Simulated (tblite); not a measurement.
Compound: C5H14N2Si.
Atom-mapped SMILES: `[CH3:1][CH2:2][CH2:3][N:4]1[CH2:5][CH2:6][NH:7][SiH2:8]1` (hydrogens: H9, H10, H11 on C1; H12, H13 on C2; H14, H15 on C3; H16, H17 on C5; H18, H19 on C6; H20 on N7; H21, H22 on Si8)

Cartesian coordinates in Å at the GFN2-xTB level; atoms count from 1:
```xyz
22
C5H14N2Si angstrom
C      3.3321    0.0968    0.2900
C      1.8620    0.3698    0.5838
C      0.9465   -0.4019   -0.3565
N     -0.4412   -0.2057   -0.0364
C     -1.3578   -1.0106   -0.8128
C     -2.7619   -0.6925   -0.3083
N     -2.7527    0.7192    0.0064
Si    -1.1905    1.2462    0.5002
H      3.5558   -0.9609    0.4121
H      3.9673    0.6630    0.9670
H      3.5788    0.3816   -0.7307
H      1.6535    1.4360    0.4822
H      1.6297    0.0829    1.6101
H      1.1558   -0.1013   -1.3979
H      1.1715   -1.4756   -0.2788
H     -1.1236   -2.0740   -0.6847
H     -1.2775   -0.7726   -1.8845
H     -2.9861   -1.3068    0.5750
H     -3.5137   -0.9084   -1.0749
H     -3.6038    1.0497    0.4278
H     -0.9312    2.4953   -0.2265
H     -0.9234    1.3894    1.9364
```

Computed values, GFN2-xTB/tblite, gas phase, harmonic and unscaled. Errors from tens to a few hundred cm⁻¹ against measured bands are possible. Modes of hydrogen on silicon can be 10 to 20 % off. One conformer, not necessarily the lowest.

Harmonic wavenumbers (cm⁻¹): 63.4, 80.0, 124.0, 142.3, 190.1, 217.8, 232.1, 300.0, 360.4, 439.7, 510.4, 533.9, 561.8, 610.3, 696.6, 738.9, 794.8, 825.6, 860.8, 893.4, 910.5, 946.7, 995.5, 1079.0, 1089.8, 1114.2, 1135.6, 1142.6, 1168.1, 1179.2, 1205.4, 1238.5, 1245.6, 1262.9, 1275.6, 1303.4, 1334.4, 1362.3, 1384.4, 1413.5, 1492.6, 1496.2, 1501.6, 1503.0, 1505.6, 1509.9, 2185.9, 2233.2, 2804.2, 2834.5, 2859.3, 2881.1, 2910.7, 2925.4, 2983.5, 2997.7, 3030.1, 3033.5, 3039.8, 3489.2.

A = 3963, B = 948.1, C = 799.0 MHz; mass 130.093 u (most abundant isotopes); point group C1, symmetry number 1.

Task: What is the zero-point energy?

Result: Half the sum of the wavenumbers: 41090 cm⁻¹ = 117.48 kcal/mol.

Task: Give the ideal-gas entropy at 273.15 K and 1 bar in the rigid-rotor, harmonic-oscillator model (classical rotation).

Result: Translation 40.09, rotation 28.80, vibration 25.39: S = 94.3 cal/(mol K).

Task: And Cp and H(273.15 K) − H(0)?

Result: Cp = 36.41 cal/(mol K), of which vibrations give 28.46 (their classical limit is 60 R = 119.2); H(273.15 K) − H(0) = 5.98 kcal/mol without the zero-point energy, 3.81 from vibrations.

Task: How do the functions run with temperature in this model?

Result: 
```csv
T (K),S (cal/(mol K)),Cp (cal/(mol K)),H − H(0) (kcal/mol),G − H(0) (kcal/mol),ln q(vib)
100,68.4,18.6,1.27,-5.57,1.39
200,84.3,28.4,3.62,-13.24,3.89
300,97.8,39.5,7.00,-22.35,6.45
500,123.3,61.3,17.17,-44.50,11.70
800,157.4,83.6,39.19,-86.75,19.60
1000,177.2,93.3,56.94,-120.25,24.65
```

q(vib) and H(0) count from the zero-point level.

Task: What must be added to the electronic energy to get the Gibbs energy at 273.15 K and 1 bar?

Result: ZPE + [H(273.15 K) − H(0)] − T·S = 117.48 + 5.98 − 25.75 = 97.71 kcal/mol.

Task: Blend soft modes into free rotors: weight 1/[1 + (100 cm⁻¹/ν̃)⁴] for the oscillator and the rest for a rotor with moment μB/(μ + B), μ = h/(8π²ν), B = 10⁻⁴⁴ kg m². What vibrational entropy results?

Result: 23.95 cal/(mol K) in place of 25.39, which changes −T·S at 273.15 K by +0.39 kcal/mol.

Task: Which modes carry the vibrational entropy at 273.15 K?

Result: 63.4 cm⁻¹: 4.18; 80.0 cm⁻¹: 3.72; 124.0 cm⁻¹: 2.87; 142.3 cm⁻¹: 2.61; 190.1 cm⁻¹: 2.07; 217.8 cm⁻¹: 1.82 cal/(mol K); the other 54 give 8.14 together.

Hindered rotation and anharmonicity are outside this model. Other conformers, if any are populated, would add a mixing term that is left out. The structure is chiral; the term R ln 2 for an equal mix with its mirror image is left out.

On one thread, AMD EPYC 9R45 (x86_64), shared host with 96 logical CPUs at a one-minute load of 22, this took 0.55 s. This covers the Hessian and the dipole derivatives.
